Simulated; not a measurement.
Born–Oppenheimer molecular dynamics of CH4F3Si (9 atoms, charge 0, multiplicity 2). It starts at the highest image of a converged band. Of that band: A vibrational analysis at the climbing image gives one clearly imaginary mode, 557i cm⁻¹, and a faint second one (35i cm⁻¹) that may be numerical noise or a soft torsion: probably a first-order saddle point.

These are results of UKS r2SCAN/def2-SVP, not measurements.

```yaml
ensemble: NVE (velocity Verlet)
time_step: 0.5 fs
steps_asked: 200
starting_velocities_drawn_for: 100 K
seed: 3466
```

Frames 5 fs apart, positions in Å, forces in eV/Å.

Velocities at 25 fs (Å/ps):

```
Si -0.56 0.37 -3.83
H 11.51 2.23 4.86
H -4.06 -15.62 -6.55
H 9.48 1.98 -2.39
H -10.33 9.65 -2.98
C -0.63 -1.75 4.39
F 0.46 0.50 0.55
F 1.83 0.67 2.80
F -1.43 -0.51 -0.09
```

```xyz
9
Properties=species:S:1:pos:R:3:forces:R:3 time_fs=25 energy_less_start_eV=-0.001 T=101
Si -0.005 0.012 -0.110 0.10 -0.50 -0.58
H 0.154 0.025 1.375 -0.02 0.05 0.32
H 1.318 -0.385 -0.711 -0.22 0.23 -0.01
H -0.519 1.321 -0.577 0.10 0.19 -0.10
H -1.011 -1.038 -0.463 0.02 0.03 0.03
C 0.011 -0.007 3.263 -0.13 -0.11 -0.16
F -0.664 -1.068 3.665 -0.18 -0.04 0.11
F 1.246 -0.052 3.695 0.52 0.01 0.24
F -0.577 1.114 3.626 -0.20 0.15 0.16
9
Properties=species:S:1:pos:R:3:forces:R:3 time_fs=30 energy_less_start_eV=-0.006 T=107
Si -0.007 0.012 -0.131 0.02 -0.14 0.24
H 0.201 0.040 1.403 -0.20 -0.01 -0.42
H 1.274 -0.436 -0.747 0.02 0.14 -0.11
H -0.460 1.353 -0.602 0.13 0.01 -0.03
H -1.061 -0.988 -0.472 -0.03 -0.01 0.07
C 0.008 -0.015 3.282 0.46 0.41 -0.51
F -0.663 -1.067 3.669 -0.33 -0.38 0.34
F 1.258 -0.049 3.711 0.01 -0.02 0.22
F -0.585 1.112 3.627 -0.10 0.00 0.21
9
Properties=species:S:1:pos:R:3:forces:R:3 time_fs=35 energy_less_start_eV=-0.031 T=134
Si -0.009 0.010 -0.150 -0.15 0.24 -0.11
H 0.208 0.053 1.353 -0.08 -0.04 -0.16
H 1.234 -0.456 -0.808 0.16 -0.03 -0.11
H -0.372 1.388 -0.633 0.06 -0.20 0.05
H -1.117 -0.939 -0.467 -0.01 0.01 0.04
C 0.014 -0.016 3.292 0.42 0.36 -0.24
F -0.666 -1.070 3.677 -0.08 -0.18 0.26
F 1.270 -0.046 3.729 -0.42 0.00 0.11
F -0.595 1.110 3.631 0.11 -0.17 0.15
9
Properties=species:S:1:pos:R:3:forces:R:3 time_fs=40 energy_less_start_eV=-0.022 T=124
Si -0.012 0.010 -0.170 0.14 -0.11 -1.00
H 0.198 0.056 1.280 0.16 -0.04 0.59
H 1.220 -0.478 -0.887 -0.20 -0.04 0.18
H -0.272 1.388 -0.656 -0.15 0.14 -0.04
H -1.174 -0.886 -0.453 0.04 0.04 -0.03
C 0.027 -0.010 3.297 -0.15 -0.15 0.20
F -0.670 -1.074 3.688 0.37 0.33 -0.02
F 1.276 -0.043 3.748 -0.53 0.05 0.06
F -0.603 1.106 3.636 0.31 -0.22 0.07
9
Properties=species:S:1:pos:R:3:forces:R:3 time_fs=45 energy_less_start_eV=-0.032 T=135
Si -0.014 0.010 -0.198 0.08 0.25 0.01
H 0.218 0.049 1.306 0.04 -0.07 -0.27
H 1.171 -0.514 -0.931 0.03 -0.19 0.08
H -0.203 1.409 -0.685 -0.16 -0.01 0.04
H -1.224 -0.824 -0.447 0.00 0.01 -0.08
C 0.038 -0.007 3.305 -0.53 -0.43 0.22
F -0.669 -1.075 3.699 0.56 0.48 -0.15
F 1.277 -0.039 3.769 -0.38 0.07 0.10
F -0.607 1.099 3.642 0.36 -0.11 0.04
9
Properties=species:S:1:pos:R:3:forces:R:3 time_fs=50 energy_less_start_eV=-0.052 T=158
Si -0.015 0.012 -0.226 -0.04 0.34 0.27
H 0.249 0.028 1.285 -0.03 -0.04 -0.47
H 1.127 -0.591 -0.958 0.09 -0.15 -0.02
H -0.170 1.428 -0.705 -0.06 -0.17 0.08
H -1.272 -0.760 -0.457 0.03 0.01 -0.06
C 0.039 -0.012 3.318 -0.34 -0.22 0.07
F -0.661 -1.071 3.709 0.33 0.10 -0.04
F 1.272 -0.034 3.791 -0.21 0.03 0.12
F -0.607 1.092 3.649 0.23 0.10 0.05
9
Properties=species:S:1:pos:R:3:forces:R:3 time_fs=55 energy_less_start_eV=-0.062 T=169
Si -0.017 0.016 -0.253 0.00 -0.35 -0.75
H 0.279 -0.002 1.181 0.13 0.01 0.55
H 1.093 -0.697 -0.984 -0.23 0.18 0.07
H -0.151 1.418 -0.711 0.04 0.17 -0.10
H -1.313 -0.694 -0.480 0.05 0.00 -0.01
C 0.034 -0.021 3.332 0.23 0.30 -0.09
F -0.650 -1.065 3.718 -0.16 -0.58 0.19
F 1.265 -0.029 3.814 -0.07 -0.02 0.08
F -0.604 1.085 3.656 0.00 0.30 0.05
9
Properties=species:S:1:pos:R:3:forces:R:3 time_fs=60 energy_less_start_eV=-0.069 T=177
Si -0.019 0.017 -0.285 -0.11 -0.11 -0.03
H 0.332 -0.030 1.170 -0.07 0.06 0.00
H 1.021 -0.771 -1.001 0.06 0.11 -0.17
H -0.122 1.435 -0.735 0.15 -0.02 -0.05
H -1.344 -0.629 -0.505 -0.02 -0.03 0.06
C 0.032 -0.024 3.344 0.46 0.46 -0.18
F -0.641 -1.067 3.729 -0.41 -0.83 0.26
F 1.257 -0.024 3.838 0.12 -0.05 0.07
F -0.601 1.082 3.664 -0.17 0.41 0.05
9
Properties=species:S:1:pos:R:3:forces:R:3 time_fs=65 energy_less_start_eV=-0.074 T=182
Si -0.021 0.018 -0.317 -0.05 0.06 0.46
H 0.368 -0.044 1.163 -0.23 0.08 -0.53
H 0.957 -0.818 -1.056 0.14 0.06 -0.20
H -0.059 1.449 -0.772 0.14 -0.20 0.01
H -1.379 -0.571 -0.518 0.00 0.01 0.09
C 0.039 -0.019 3.353 0.02 -0.02 0.07
F -0.636 -1.078 3.743 -0.16 -0.29 0.02
F 1.250 -0.020 3.863 0.34 -0.02 0.08
F -0.600 1.084 3.672 -0.19 0.32 0.00
9
Properties=species:S:1:pos:R:3:forces:R:3 time_fs=70 energy_less_start_eV=-0.093 T=203
Si -0.024 0.019 -0.347 -0.03 -0.36 -0.71
H 0.362 -0.043 1.066 0.13 -0.02 0.49
H 0.917 -0.844 -1.149 -0.15 0.20 0.11
H 0.034 1.427 -0.809 0.02 0.13 -0.08
H -1.413 -0.511 -0.511 0.04 0.04 0.04
C 0.046 -0.014 3.364 -0.43 -0.41 0.43
F -0.633 -1.093 3.757 0.15 0.36 -0.23
F 1.248 -0.016 3.889 0.35 0.01 0.03
F -0.601 1.090 3.681 -0.08 0.03 -0.08
9
Properties=species:S:1:pos:R:3:forces:R:3 time_fs=75 energy_less_start_eV=-0.105 T=216
Si -0.027 0.017 -0.381 0.03 0.17 -0.22
H 0.378 -0.046 1.049 0.09 -0.06 0.07
H 0.853 -0.834 -1.225 0.04 -0.14 0.02
H 0.131 1.424 -0.859 -0.12 -0.01 0.04
H -1.440 -0.442 -0.495 -0.03 0.04 -0.03
C 0.046 -0.017 3.383 -0.29 -0.28 0.47
F -0.628 -1.103 3.769 0.18 0.57 -0.21
F 1.250 -0.012 3.916 0.10 0.00 -0.05
F -0.604 1.097 3.688 0.00 -0.29 -0.09
9
Properties=species:S:1:pos:R:3:forces:R:3 time_fs=80 energy_less_start_eV=-0.093 T=203
Si -0.030 0.017 -0.418 0.21 0.37 0.44
H 0.411 -0.063 1.047 -0.10 -0.05 -0.62
H 0.794 -0.852 -1.294 0.04 -0.24 0.03
H 0.200 1.420 -0.902 -0.18 -0.12 0.11
H -1.472 -0.363 -0.486 0.04 0.04 -0.06
C 0.040 -0.024 3.410 0.25 0.20 0.10
F -0.622 -1.107 3.779 -0.06 0.30 0.05
F 1.253 -0.007 3.941 -0.17 -0.04 -0.06
F -0.606 1.100 3.695 -0.01 -0.47 0.00
```

Of the whole run (100 fs, mean temperature of the second half 203 K): The conserved energy stayed within 0.011 meV per atom of its start (net change 0.0027 meV per atom), so the integration is sound. The kinetic energy rose, since the run started high on the potential surface and went downhill. It ends in pieces (CF3 + H4Si), so much of that is their flight and rotation, not heat. A run of 0.1 ps of so small a system gives no equilibrium averages.

Time of the run: 9.4 min on 4 threads of Arm Neoverse V1, with other jobs on the host, peak memory 0.23 GiB.
